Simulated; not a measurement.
Mulliken charges of CH$_{5}$FO$_{2}$Si, SMILES `O[SiH2]OCF` from r2SCAN/def2-TZVPP (PBE0-D4/def2-TZVP geometry).

| atom | x (Å) | y (Å) | z (Å) | charge (e) |
| --- | --- | --- | --- | --- |
| O1 | -1.935 | -0.199 | 0.062 | -0.413 |
| Si2 | -0.744 | 0.921 | -0.062 | 0.601 |
| O3 | 0.709 | 0.333 | 0.465 | -0.371 |
| C4 | 1.335 | -0.794 | -0.008 | 0.278 |
| F5 | 1.756 | -0.602 | -1.304 | -0.238 |
| H6 | -2.251 | -0.428 | 0.937 | 0.204 |
| H7 | -0.978 | 2.085 | 0.821 | -0.090 |
| H8 | -0.698 | 1.274 | -1.494 | -0.073 |
| H9 | 0.666 | -1.661 | -0.016 | 0.049 |
| H10 | 2.222 | -0.980 | 0.602 | 0.054 |

Q: By hand: the dipole of these point charges (1 e Å = 4.8032 D).

A: Σ q r = (-0.125, -0.068, 0.331) e Å, of length 0.360 e Å = 1.73 D.

Q: How does the dipole of the full density compare? (Best estimate.)

A: The calculation gave: (-0.179, -0.159, 0.449) e Å, 2.44 D; the point charges give 0.71 times that, at 7° from its direction.

Point charges leave out the atoms' own dipoles, such as those of lone pairs, and Mulliken's split depends on the basis, so the two needn't agree.

Wall times of runs on this molecule (10 atoms): PBE0-D4/def2-TZVPP single point, 3.9 s; PBE0-D4/def2-TZVP relaxation, 2.8 min. They ran on 4 threads of Arm Neoverse N1. The hosts were shared with other jobs. The program was a development build.
